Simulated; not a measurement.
Results of a calculation; reference values are marked as such.
Question: Lr, configuration [Rn] 5f14 7s2 7p1. Code: a radial shooting solver on a logarithmic mesh with Libxc functionals. Model: scalar-relativistic Kohn-Sham, LDA (Slater exchange, Perdew-Wang correlation), spin-unpolarised, spherical densities, finite nucleus; Fermi nuclear charge, rms radius 5.95 fm (estimated from 0.836 A^(1/3) + 0.57 fm). Some entries of the table are withheld. Estimate them.

orbital,occ.,eigenvalue (Ry),<r> (bohr)
1s,2,(1),0.01143
2s,2,-2209.796,0.04793
2p,6,-1751.313,0.04634
3s,2,-577.4127,0.1242
3p,6,(2),0.1312
3d,10,-363.8438,0.1202
4s,2,-156.4235,0.2660
4p,6,-116.0764,(3)
4d,10,-82.01166,0.3014
4f,14,-48.20768,0.2898
5s,2,-36.77545,0.5349
5p,6,-23.66232,0.6101
5d,10,-11.80890,0.7019
6s,2,-5.40784,1.172
6p,6,-2.40065,1.503
5f,14,-1.06779,0.9908
7s,2,-0.49817,3.299
7p,1,-0.14676,(4)

Answer: 
(1) 1s eigenvalue (Ry): -11292.36
(2) 3p eigenvalue (Ry): -453.2850
(3) 4p <r> (bohr): 0.2919
(4) 7p <r> (bohr): 5.174

Time and hardware: the run behind this took 1.4 s of wall time on one thread (processor not recorded).
